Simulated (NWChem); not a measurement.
```
               SMILES   formula  geometry optimised at
-  ------------------  --------  ---------------------
A             O[Te]Cl    HTeOCl          PBE0/def2-SVP
B       [Cl][InH][OH]   InH2OCl          PBE0/def2-SVP
C   [O]([Au]<-[NH3])C   CH6AuNO    PBE-D3(BJ)/def2-SVP
D  [F][Sb]([F])[SiH3]  SiSbH3F2          PBE0/def2-SVP
```

Rank by dipole moment, lowest first, as NWChem gives it at B3LYP/def2-SVP; def2 core potentials past Kr. Flexible species stand in one conformer each, which need not be the lowest.

A (2.34 D), D (3.23 D), B (3.62 D), C (7.50 D)
